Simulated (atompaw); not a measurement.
**Pd: PAW (atompaw) pseudisation with PBE, scalar-relativistic reference atom.**

Pd (Z = 46), PAW, made with atompaw 4.2.0.5 (PBE, scalar-relativistic). Core [Ar] 3d10 4s2, reference 4p6 4d7 5s0 5p0 (charge +3). Waves: 5s (bound, empty): rc 1.75 bohr; 5s channel at -1.6 Ry: rc 1.75 bohr; 4p (bound): rc 1.40 bohr; 5p (bound, empty): rc 1.85 bohr; 4d (bound): rc 1.85 bohr; 4d channel at -2.25 Ry: rc 1.30 bohr. Local part: troulliermartins scheme with l = 3 at -0.5 Ry, radius 1.45 bohr. Core correction: smooth core density matched at 1.25 bohr. Augmentation charge: sinc compensation charge, radius 1.85 bohr; PAW radius 1.85 bohr; waves and projectors: custom polynom2 7 10 vanderbiltortho.

All-electron outer shells of the reference configuration (PBE, scalar-relativistic, ld1.x):

| shell | level (eV) | outermost node (bohr) | outermost maximum (bohr) |
| --- | --- | --- | --- |
| 4s | -126.08 | 0.45 | 0.85 |
| 4p | -91.44 | 0.46 | 0.90 |
| 4d | -41.64 | 0.45 | 1.06 |
| 5s | -30.58 | 1.12 | 2.16 |
| 5p | -23.19 | 1.24 | 2.51 |

**Question.** Does the generator finish with these settings?

**Answer.** No. atompaw 4.2.0.5 stopped with "atompaw: The overlap operator has at least one negative eigenvalue!": the overlap operator built from these waves and projectors is not positive definite.

Timing: the atompaw run behind this lasted 1.2 s of wall time on one thread (processor not recorded).
